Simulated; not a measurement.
Spin states of RuH2, started bent 150. Each multiplicity (1, 3, 5, 7) was relaxed separately from this start (or a copy with other small noise):

```xyz
3

Ru    -0.0203     0.0023    -0.3025
H      1.7214    -0.0338     0.1134
H     -1.7011     0.0315     0.1891
```

Charge 0. Energies are electronic, without zero-point terms. Only these multiplicities were tried. The multiplicity alone is fixed; the spatial state is the one that the search reached.

Results with r2SCAN/def2-TZVP with def2 ECPs (unrestricted):

```csv
state,ΔE (kcal/mol),<S²>,point group,bonding,Hessian
broken-symmetry M_S = 0 state,8.3,0.98,C2v,"same bonds, bent, 99°",minimum
triplet,0.0,2.02,C2v,"same bonds, bent, 99°",minimum
quintet,15.5,6.01,Cs,"same bonds, bent, 141°",minimum
septet,77.9,12.00,C2v,"same bonds, bent, 83°",minimum
```

- broken-symmetry M_S = 0 state: distances Ru1–H2 1.563 Å, Ru1–H3 1.563 Å; angles at Ru1 99°.
- triplet: distances Ru1–H2 1.568 Å, Ru1–H3 1.568 Å; angles at Ru1 99°.
- quintet: distances Ru1–H2 1.670 Å, Ru1–H3 1.691 Å; angles at Ru1 141°.
- septet: distances Ru1–H2 1.778 Å, Ru1–H3 1.778 Å; angles at Ru1 83°.

Spin–orbit coupling is left out, which matters for heavy atoms.
broken-symmetry M_S = 0 state: With <S²> = 0.98, this M_S = 0 solution mixes singlet and triplet and is not a pure singlet.
